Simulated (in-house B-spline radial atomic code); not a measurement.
Ionisation energies along the 74-electron series, configuration [Xe] 4f14 5d6, as differences of self-consistent energies. Dirac energy differences include first-order Breit, QED and recoil terms. NIST's values go from ground level to ground level; the uncertainty of those that are theory runs from under 0.1 % in few-electron ions to several per cent in heavy many-electron ones. Computed with a radial B-spline atomic code at the basis-set limit: Dirac-Hartree-Fock, average of the configuration, finite nuclei.

| ion | configuration after | ionisation energy (eV) | IE/(q+1)² (eV) | Breit and QED recoil part (eV) | tabulated value (eV) | tabulated kind | computed minus tabulated (eV) |
| --- | --- | --- | --- | --- | --- | --- | --- |
| Ra14+ | [Xe] 4f14 5d5 | 301.8 | 1.3414 | -0.089888 | 299 | tabulated theory | 2.8 |
| Ac15+ | [Xe] 4f14 5d5 | 333.1 | 1.3014 | -0.1069 | 330 | tabulated theory | 3.1 |
| Th16+ | [Xe] 4f14 5d5 | ? | ? | ? | ? | tabulated theory | ? |
| Pa17+ | [Xe] 4f14 5d5 | ? | ? | ? | ? | tabulated theory | ? |
| U18+ | [Xe] 4f14 5d5 | ? | ? | ? | ? | tabulated theory | ? |
| Np19+ | [Xe] 4f14 5d5 | 470.5 | 1.1762 | -0.18916 | 466 | tabulated theory | 4.5 |
| Pu20+ | [Xe] 4f14 5d5 | 507.8 | 1.1515 | -0.21346 | 503 | tabulated theory | 4.8 |
| Am21+ | [Xe] 4f14 5d5 | 546.3 | 1.1287 | -0.23929 | 541 | tabulated theory | 5.3 |
| Cm22+ | [Xe] 4f14 5d5 | 586.0 | 1.1077 | -0.26669 | 580 | tabulated theory | 6.0 |
| Bk23+ | [Xe] 4f14 5d5 | 626.8 | 1.0883 | -0.29572 | 621 | tabulated theory | 5.8 |

(1) Fill in the row of Th16+.

(2) Fill in the row of Pa17+.

(3) Fill in the row of U18+.

Where a p, d or f electron is removed, the computed value is a mean over both j, so part of the spin-orbit splitting enters the gap to the tabulated one, beside averaging over terms, missing correlation and the tabulated value's own uncertainty.

Answers

(1) ionisation energy (eV): 365.7; IE/(q+1)² (eV): 1.2654; Breit and QED recoil part (eV): -0.12531; tabulated value (eV): 362; computed minus tabulated (eV): 3.7.

(2) ionisation energy (eV): 399.4; IE/(q+1)² (eV): 1.2328; Breit and QED recoil part (eV): -0.14513; tabulated value (eV): 395; computed minus tabulated (eV): 4.4.

(3) ionisation energy (eV): 434.4; IE/(q+1)² (eV): 1.2032; Breit and QED recoil part (eV): -0.16642; tabulated value (eV): 431; computed minus tabulated (eV): 3.4.

Run times: 20 timed runs behind this took 0.84 to 2 s of wall time each (median 1.2 s), on one thread (processor not recorded).
